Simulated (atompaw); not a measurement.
PBE PAW (atompaw) dataset for Ru, scalar-relativistic all-electron reference.

```
Element                 : Ru (Z = 44)
Generator               : atompaw 4.2.0.5
Type                    : PAW
Functional              : PBE
Relativity              : scalar-relativistic
Frozen core             : [Ar] 3d10
Valence charge          : 16
Reference configuration : 4s2 4p6 4d7 5s1 5p0
Partial waves           : 4s (bound): rc 1.40 bohr; 5s (bound): rc 2.05 bohr; 4p (bound): rc 1.55 bohr; 5p (bound, empty): rc 2.05 bohr; 4d (bound): rc 1.95 bohr; 4d channel at 0.25 Ry: rc 2.05 bohr
Local potential         : ultrasoft scheme with l = 3 at 0.5 Ry, radius 1.72 bohr
Core correction         : smooth core density matched at 1.80 bohr
Augmentation charge     : sinc compensation charge, radius 1.95 bohr; PAW radius 2.05 bohr; waves and projectors: custom polynom gramschmidtortho
```

All-electron outer shells of the reference configuration (PBE, scalar-relativistic, ld1.x):

| shell | level (eV) | outermost node (bohr) | outermost maximum (bohr) |
| --- | --- | --- | --- |
| 3p | -447.22 | 0.16 | 0.36 |
| 3d | -273.12 | – | 0.30 |
| 4s | -76.37 | 0.48 | 0.92 |
| 4p | -46.42 | 0.49 | 0.98 |
| 4d | -5.20 | 0.48 | 1.21 |
| 5s | -4.24 | 1.24 | 2.73 |
| 5p | -0.91 | 1.41 | 3.97 |

Results:

- Cutoffs needed: 40 Ry and 60 Ry (the cutoffs (Ry, on a coarse ladder) from which the occupation-weighted sum of valence levels, in a spherical-Bessel basis at the reference potential, stays within 10 and 1 mRy of its value at 400 Ry)
- Ghost test: no extra level below or beside the all-electron valence levels (s, p, d, f tested) (spherical-Bessel basis up to 400 Ry, 20 bohr box)
- Lowest eigenvalue of the overlap operator: 0.60 (p channel)
- Overlap eigenvalues printed by atompaw (projector basis): 0.171, 0.443, 0.745, 34.1, 5.91e+03, 9.81e+04
- Share of each valence orbital outside the PAW sphere: 4s 1 %, 5s 88 %, 4p 3 %, 5p 97 %, 4d 26 %

Generation and tests took about 5.1 s on one core of a shared server CPU.
